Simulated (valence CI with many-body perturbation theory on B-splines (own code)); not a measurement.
Po II: electric-dipole lines

Computed by configuration interaction combined with many-body perturbation theory (CI+MBPT): five valence electrons over a frozen Dirac-Fock core [Xe] 4f14 5d10, radial functions for each j: 11 s, 11 p, 10 d, 8 f, 5 g, 2 h, with the one-electron correlation potential Σ1, the two-electron term Σ2, the three-electron term Σ3, Breit, model QED; selected CI, second order for the rest, scaled by the run's own slope (own B-spline code, finite nucleus).

Mean errors against measured p-block spectra of neutral and singly charged atoms are about 60 cm⁻¹ for light ones, 150 cm⁻¹ for heavy ones and 200 to 350 for 6p and 7p shells, the worst levels three or four times that. Among the levels kept, up to 2300 cm⁻¹ of a level comes from second order outside the variational space, and about a tenth of that is noise between levels of different J, which matters for small intervals.

Lines 151 to 200 of 552 in falling wavelength, among levels below 119929 cm⁻¹, chosen from the strongest by gf and those to the six lowest levels. Wavelengths and rates use the calculated energies, so an error of 300 cm⁻¹ moves a line at 998.1 nm by 3 % and its rate by three times that or more. Electric multipoles are in the length gauge, E1 and E2 with the static RPA response of the core. Weak lines are less certain than strong ones. Lines between different terms over intervals too small for the method are left out, as are lines whose strength nearly cancels. Where a level lies close to another of its J and parity, the split of strength between their lines is uncertain. The highest levels of a list are the least certain.

Levels are named by their leading jj configuration (3d3/2^4 stands for four electrons in 3d with j = 3/2), which in mixed levels can hold well under half, so a name can repeat and another be missing. Letters in brackets count levels of one name in rising energy.

```csv
λ vac (nm),Upper,Lower,A (s⁻¹),log gf,Branch %
998.1,(6s^2 6p1/2^2 7p3/2) J=3/2,(6s^2 6p1/2^2 6d3/2) J=3/2,1.97e+06,-0.93,1.4
992.4,(6s^2 6p1/2 6p3/2 7p3/2) J=3/2 [b],(6s^2 6p1/2 6p3/2 6d3/2) J=3/2 [b],1.47e+06,-1.06,1.0
990.9,(6s^2 6p3/2^2 6d3/2) J=5/2,(6s^2 6p1/2 6p3/2 7p3/2) J=3/2 [b],5.38e+05,-1.32,0.1
983.5,(6s^2 6p3/2^2 6d3/2) J=3/2,(6s^2 6p1/2 6p3/2 7p1/2) J=3/2 [b],6.73e+05,-1.41,0.1
979.8,(6s^2 6p1/2 6p3/2 7p1/2) J=5/2,(6s^2 6p1/2 6p3/2 6d3/2) J=5/2 [a],1.22e+06,-0.98,1.0
977.6,(6s^2 6p1/2^2 8d3/2) J=3/2,(6s^2 6p1/2^2 8p1/2) J=1/2,2.13e+07,0.09,3.2
976.8,(6s^2 6p1/2^2 8d5/2) J=5/2,(6s^2 6p1/2 6p3/2 7p3/2) J=3/2 [a],7.35e+05,-1.20,0.1
976.5,(6s^2 6p1/2 6p3/2 7p1/2) J=3/2 [b],(6s^2 6p1/2 6p3/2 6d5/2) J=3/2 [a],8.50e+05,-1.31,0.9
972.8,(6s^2 6p1/2 6p3/2 7p3/2) J=7/2,(6s^2 6p1/2 6p3/2 6d3/2) J=7/2,3.73e+06,-0.37,2.6
968.4,(6s^2 6p1/2 6p3/2 7p3/2) J=3/2 [b],(6s^2 6p1/2 6p3/2 6d5/2) J=5/2 [a],2.82e+06,-0.80,2.0
933.2,(6s^2 6p1/2 6p3/2 8s) J=3/2 [b],(6s^2 6p1/2 6p3/2 7p3/2) J=1/2 [b],1.97e+06,-0.99,0.6
926.8,(5g7/2 6s^2 6p1/2^2) J=7/2,(6s^2 6p1/2 6p3/2 7p3/2) J=5/2 [a],1.55e+07,0.20,22.9
920.4,(5g9/2 6s^2 6p1/2^2) J=9/2,(5f7/2 6s^2 6p1/2^2) J=7/2,6.52e+07,0.92,98.3
920.0,(6s^2 6p1/2^2 8d5/2) J=5/2,(5f7/2 6s^2 6p1/2^2) J=7/2,3.16e+05,-1.62,0.1
917.8,(5g7/2 6s^2 6p1/2^2) J=7/2,(5f7/2 6s^2 6p1/2^2) J=7/2,2.35e+06,-0.62,3.5
914.7,(6s^2 6p1/2 6p3/2 7p1/2) J=1/2,(6s^2 6p1/2 6p3/2 7s) J=3/2 [b],4.91e+06,-0.91,6.5
908.5,(6s^2 6p3/2^2 6d3/2) J=1/2,(6s^2 6p1/2 6p3/2 7p3/2) J=1/2 [b],3.74e+06,-1.03,0.2
906.5,(6s^2 6p1/2^2 8d3/2) J=3/2,(5f5/2 6s^2 6p1/2^2) J=5/2,4.17e+05,-1.69,0.1
905.5,(6s^2 6p1/2^2 9s) J=1/2,(6s^2 6p1/2 6p3/2 7p1/2) J=3/2 [a],9.83e+05,-1.62,0.6
901.5,(6s^2 6p1/2 6p3/2 7p3/2) J=5/2 [b],(6s^2 6p1/2 6p3/2 6d3/2) J=3/2 [b],3.43e+05,-1.60,0.2
899.0,(6s^2 6p3/2^2 7s) J=3/2 [a],(6s^2 6p1/2 6p3/2 7p1/2) J=1/2,8.79e+05,-1.37,0.0
897.2,(6s^2 6p1/2 6p3/2 8s) J=1/2,(6s^2 6p1/2 6p3/2 7p1/2) J=3/2 [b],6.95e+06,-0.78,1.5
881.7,(6s^2 6p1/2 6p3/2 7p3/2) J=5/2 [b],(6s^2 6p1/2 6p3/2 6d5/2) J=5/2 [a],2.88e+06,-0.70,2.0
873.3,(5g7/2 6s^2 6p1/2^2) J=7/2,(5f5/2 6s^2 6p1/2^2) J=5/2,3.45e+07,0.50,51.0
863.9,(6s^2 6p3/2^2 6d3/2) J=3/2,(6s^2 6p1/2^2 8p3/2) J=3/2,9.34e+05,-1.38,0.1
860.1,(6s^2 6p1/2^2 6f5/2) J=5/2,(6s^2 6p1/2^2 7d3/2) J=3/2,3.54e+07,0.37,26.6
854.6,(6s^2 6p1/2 6p3/2 7p3/2) J=3/2 [a],(6s^2 6p1/2 6p3/2 6d3/2) J=3/2 [a],3.47e+06,-0.82,2.7
854.4,(6s^2 6p1/2^2 10s) J=1/2,(6s^2 6p1/2 6p3/2 7p1/2) J=3/2 [b],2.64e+06,-1.24,1.0
842.6,(6s^2 6p1/2 6p3/2 7p3/2) J=5/2 [b],(6s^2 6p1/2 6p3/2 6d3/2) J=7/2,6.49e+05,-1.38,0.4
839.4,(6s^2 6p1/2 6p3/2 7p3/2) J=3/2 [b],(6s^2 6p1/2 6p3/2 6d5/2) J=3/2 [a],3.10e+06,-0.88,2.2
830.0,(6s^2 6p1/2 6p3/2 7p1/2) J=3/2 [a],(6s^2 6p1/2 6p3/2 7s) J=3/2 [b],1.87e+06,-1.11,2.4
825.5,(6s^2 6p1/2 6p3/2 8s) J=3/2 [a],(6s^2 6p1/2^2 8p3/2) J=3/2,1.28e+06,-1.28,0.3
819.3,(6s^2 6p1/2 6p3/2 8s) J=3/2 [b],(6s^2 6p1/2 6p3/2 7p3/2) J=5/2 [b],1.91e+07,-0.11,5.6
818.1,(6s^2 6p1/2 6p3/2 8s) J=5/2,(6s^2 6p1/2 6p3/2 7p3/2) J=5/2 [b],1.37e+07,-0.08,3.6
817.7,(6s^2 6p1/2^2 8s) J=1/2 [a],(6s^2 6p1/2^2 7p3/2) J=3/2,3.35e+07,-0.17,6.2
808.5,(6s^2 6p1/2 6p3/2 7p3/2) J=1/2 [b],(6s^2 6p1/2^2 8s) J=1/2 [b],9.83e+05,-1.72,1.0
796.6,(6s^2 6p1/2 6p3/2 8s) J=1/2,(6s^2 6p1/2^2 8p3/2) J=3/2,6.41e+06,-0.91,1.4
794.7,(6s^2 6p1/2 6p3/2 7p3/2) J=1/2 [b],(6s^2 6p1/2 6p3/2 6d3/2) J=3/2 [b],1.60e+06,-1.52,1.6
793.6,(6s^2 6p3/2^2 7s) J=3/2 [b],(6s^2 6p1/2 6p3/2 7p1/2) J=3/2 [a],4.97e+05,-1.73,0.0
790.5,(6s^2 6p1/2^2 6f5/2) J=5/2,(6s^2 6p1/2 6p3/2 6d3/2) J=5/2 [b],9.94e+05,-1.25,0.7
786.4,(6s^2 6p1/2^2 7f7/2) J=7/2,(6s^2 6p1/2 6p3/2 6d5/2) J=5/2 [b],5.71e+05,-1.37,1.1
782.0,(6s^2 6p1/2^2 6f7/2) J=7/2,(6s^2 6p1/2 6p3/2 6d3/2) J=5/2 [b],1.88e+07,0.14,16.6
779.4,(6s^2 6p1/2 6p3/2 8s) J=3/2 [a],(6s^2 6p1/2 6p3/2 7p3/2) J=1/2 [a],2.56e+06,-1.03,0.6
770.6,(6s^2 6p1/2 6p3/2 8s) J=3/2 [a],(6s^2 6p1/2 6p3/2 7p1/2) J=5/2,1.32e+06,-1.33,0.3
768.6,(6s^2 6p1/2 6p3/2 7d5/2) J=7/2,(6s^2 6p1/2 6p3/2 7p3/2) J=5/2 [b],2.24e+06,-0.80,0.8
767.0,(6s^2 6p1/2 6p3/2 7p1/2) J=3/2 [a],(6s^2 6p1/2 6p3/2 7s) J=5/2,1.36e+06,-1.32,1.8
766.5,(6s^2 6p1/2 6p3/2 6d5/2) J=5/2 [a],(6s^2 6p1/2^2 7p3/2) J=3/2,3.14e+06,-0.78,0.4
762.7,(6s^2 6p1/2^2 10s) J=1/2,(6s^2 6p1/2^2 8p3/2) J=3/2,3.89e+06,-1.17,1.5
760.3,(5f7/2 6s^2 6p1/2^2) J=7/2,(6s 6p1/2^2 6p3/2^2) J=5/2,2.10e+06,-0.84,0.8
758.5,(6s^2 6p1/2^2 9d5/2) J=5/2,(6s^2 6p1/2 6p3/2 7p1/2) J=3/2 [b],1.24e+06,-1.19,0.8
```

How does gf follow from A for the line at 906.5 nm?

gf = 1.4992 × (2J+1)_upper × A / σ², with σ = 11031 cm⁻¹ and 2J+1 = 4: gf = 0.0206.

The calculation behind this took 8.1 min on one thread of Intel Xeon at 2.3 GHz. The host was shared with other jobs, which can slow a run.
